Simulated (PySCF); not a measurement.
Species: Nb(C5H4Me)2(OH)2, C12H16NbO2 (doublet state).
Geometry (PBE0-D3(BJ)/def2-SVP, Å), atoms numbered from 1 in this order:
```
atom  x, y, z in Å
Nb1    0.1458    0.0020   -0.0028
C2    -0.0622    1.2039    2.2158
C3     0.6976    2.4518    2.4977
C4    -1.3472    1.1163    1.6283
C5    -1.7003   -0.2584    1.5208
C6    -0.6180   -1.0326    2.0014
C7     0.3976   -0.1235    2.4083
H8     1.4435    2.6031    1.6988
H9     1.2154    2.3893    3.4657
H10    0.0321    3.3259    2.5130
H11   -1.9662    1.9654    1.3393
H12   -2.6477   -0.6508    1.1573
H13   -0.5659   -2.1187    2.0527
H14    1.3773   -0.4048    2.7902
C15   -0.1233   -1.2036   -2.2182
C16    0.7063   -2.3924   -2.5553
C17   -1.3659   -1.2128   -1.5387
C18   -1.8109    0.1320   -1.3984
C19   -0.8240    0.9849   -1.9462
C20    0.2238    0.1533   -2.4310
H21    1.4551   -2.5387   -1.7575
H22    1.2288   -2.2519   -3.5124
H23    0.0903   -3.2998   -2.6228
H24   -1.9008   -2.1061   -1.2169
H25   -2.7589    0.4509   -0.9701
H26   -0.8546    2.0719   -1.9950
H27    1.1514    0.5048   -2.8791
O28    1.5713    1.3857   -0.1566
H29    2.4709    1.0970    0.0368
O30    1.6541   -1.2992    0.0534
H31    2.5232   -0.9559   -0.1851
```

Theory: PySCF 2.14.0, PBE0-D3(BJ)/def2-SVP geometry optimisation, gas phase, def2 core potentials past Kr.

Problem. Which atoms are bound to Nb1, and at what distances?

Solution. 12 atoms: O28 1.993 Å, O30 1.993 Å, C6 2.381 Å, C19 2.384 Å, C18 2.407 Å, C5 2.408 Å, C7 2.428 Å, C20 2.434 Å, C17 2.474 Å, C4 2.476 Å, C2 2.532 Å, C15 2.537 Å. The nearest atom not counted as bound is H31, at 2.57 Å (others tie with it).

Problem. List the angles at Nb1, the widest 15.

Solution. 
```tsv
angle	degrees	distance of the outer atoms (Å)
C7–Nb1–C20	172.2	4.85
C2–Nb1–C15	169.2	5.05
C6–Nb1–C20	151.3	4.66
C7–Nb1–C19	150.8	4.66
C7–Nb1–C15	148.6	4.78
C2–Nb1–C20	147.9	4.77
C6–Nb1–C19	137.3	4.44
C4–Nb1–O30	137.0	4.16
C17–Nb1–O28	136.9	4.16
C2–Nb1–C17	136.6	4.65
C4–Nb1–C15	136.5	4.66
C5–Nb1–O28	132.3	4.03
C18–Nb1–O30	131.8	4.02
C7–Nb1–C18	131.5	4.41
C5–Nb1–C20	131.5	4.41
```

Problem. Describe the arrangement about Nb1 in numbers.

Solution. Angles from 32.8° to 172.2°. Some of the bound atoms are bonded to each other. The Nb–C distances aren't all alike: 2.381 to 2.537 Å.

Problem. What are the other bond lengths?

Solution. C2–C3, C15–C16 1.488 Å; C2–C4 and 3 like bonds 1.417 Å; C4–C5 and 3 like bonds 1.423 Å; C5–C6, C18–C19 1.415 Å. (A selection.)

Problem. Give some angles away from the centre.

Solution. Nb1–C2–C3 121.5°, Nb1–C2–C4 71.4°, Nb1–C2–C7 69.4°, C3–C2–C4 126.4°, C4–C2–C7 107.0°, Nb1–C4–C2 75.8°, Nb1–C4–C5 70.4°, C2–C4–C5 108.4°, Nb1–C5–C4 75.7°, Nb1–C5–C6 71.8°.

Point group: near C2, missed by 0.11 Å at most; the miss may be what the optimiser left on a soft mode. Charge 0, doublet. ⟨S²⟩ = 0.754 (exact for a doublet: 0.75). No frequency check.

On one thread, Arm Neoverse V2 (aarch64), no GPU, shared host with 96 logical CPUs at a one-minute load of 34, this took 63 min and 2.4 GiB of memory at its peak. This is the geometry optimisation.
